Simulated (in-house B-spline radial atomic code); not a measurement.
**Binding energies in Sg90+**

NIST's tabulated ground configuration is [Ne] 3s2 3p4; each binding energy is the energy of the ion with one electron taken from that subshell, relaxed, less that of the parent. All numbers are computed (Dirac-Hartree-Fock, average of configuration; Fermi nucleus of rms radius 5.96664 fm) with an all-electron radial atomic-structure program (B-spline basis), not measured. Energies include first-order Breit, QED and recoil terms.

```json
{"subshell": "1s", "X-ray name": "K", "binding energy (eV)": "174098", "-ε (eV)": "175363.0", "relaxation (eV)": "45.2"}
{"subshell": "2s", "X-ray name": "L1", "binding energy (eV)": "41790.5", "-ε (eV)": "41984.1", "relaxation (eV)": "8.9"}
{"subshell": "3s", "X-ray name": "M1", "binding energy (eV)": "16532.6", "-ε (eV)": "16580.8", "relaxation (eV)": "1.0"}
{"subshell": "3p", "X-ray name": "M2,3", "binding energy (eV)": "14729.8", "-ε (eV)": "14761.7", "relaxation (eV)": "1.0"}
```

Relaxation = -ε minus the binding energy without Breit, QED and recoil terms.

Question: What does it cost to remove both a 1s and a 3p electron?

Answer: 189160 eV, which is 336.9 eV more than the two single binding energies together.

Question: What does it cost to remove two 1s electrons?

Answer: 351070 eV, which is 2876 eV more than the two single binding energies together.

Cost: 11 timed runs behind this needed 0.14 to 0.29 s of wall time each (median 0.15 s), on one thread (processor not recorded).
